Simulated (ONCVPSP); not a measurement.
## Varying the ONCV potential for plutonium

Base potential:

plutonium, optimised norm-conserving Vanderbilt (ONCV), made with ONCVPSP 4.0.1 (PBE, fully relativistic). Core [Xe] 4f14 5d10, reference 5f6 6s2 6p6 7s1 (charge +1). Waves: 6s+7s: rc 2.20 bohr, ncon 4, nbas 8, qcut 5.2 1/bohr, 2 projectors; 6p: rc 2.00 bohr, ncon 4, nbas 7, qcut 4.5 1/bohr, 1 projector; d scattering state at 0.28 Ha: rc 2.10 bohr, ncon 4, nbas 8, qcut 5 1/bohr, 3 projectors, debl 0.7 Ha; 5f: rc 1.40 bohr, ncon 5, nbas 10, qcut 13.3 1/bohr, 3 projectors, debl 0.7 Ha. Local part: polynomial inside 1.30 bohr (lpopt 5, dvloc0 6 Ha). Core correction: Teter function fitted to the true core (icmod 2), fcfact 0.4.

Open shells are filled in proportion to 2j + 1.

In the d channel the program set the typed energies aside and used 0.050, 0.750, 1.450 Ha (j = l + 1/2; the other j can differ).

Cutoffs, loose and tight: the cutoffs (Ha) at which the residual kinetic energy of the hardest occupied pseudo-wave falls to 1 and 0.1 mHa per electron. They do not see the model core or the augmentation charge, which bear on the density cutoff. Test errors are all-electron minus pseudo excitation energies from the reference, over the configurations 5f6 6s2 6p6 7s2; 5f6 6s2 6p6 7s0; 5f5 6s2 6p6 7s0; 5f7 6s2 6p6 7s0. A dash means not determined; rows that change the core or the reference have their own tests. The largest error is taken over the tests solved by every variant that gives reliable tests at all: 5f6 6s2 6p6 7s0; 5f6 6s2 6p6 7s2; 5f7 6s2 6p6 7s0.

A true bound ghost makes a file unfit for plane-wave use even where its test errors are small: the radial tests pick states by their node count and pass the ghost by.

```tsv
change	outcome	cutoff, loose	cutoff, tight	bound ghosts	GHOST(+) flags above zero	largest test error (meV)
base	generated, projector energies reset by the program	61 Ha	70 Ha	d5/2, d3/2	s, d5/2, d3/2	+10
s: rc 1.6	failed: ERROR pspot: first pseudo wave function has node, program will stop	–	–	–	–	–
s: rc 1.8	generated, projector energies reset by the program	61 Ha	70 Ha	d5/2, d3/2	s, d5/2, d3/2	+5.6
s: rc 1.94	generated, projector energies reset by the program	61 Ha	70 Ha	d5/2, d3/2	s, d5/2, d3/2	+7.2
s: rc 2.42	generated, projector energies reset by the program	61 Ha	70 Ha	d5/2, d3/2	s, d5/2, d3/2	+13
s: rc 2.72	generated, projector energies reset by the program	61 Ha	70 Ha	d5/2, d3/2, s	d5/2, d3/2	+14
s: rc 2.98	generated, projector energies reset by the program	61 Ha	70 Ha	d5/2, d3/2, s	d5/2, d3/2	+15
s: rc 3.16	generated, projector energies reset by the program	61 Ha	70 Ha	d5/2, d3/2, s	d5/2, d3/2	+16
```

Reading the sweep of the s radius (base included, trends over the rows without a ghost): Bound ghosts are found at 1.8, 1.94, 2.2, 2.42, 2.72, 2.98, 3.16 bohr. Every judged row has one, so this setting neither creates nor removes them. The generation fails at 1.6 bohr.

Time and hardware: 8 timed runs behind this (1 unconverged or failed) lasted 0.31 to 12 s of wall time each (median 12 s), on one thread (processor not recorded).
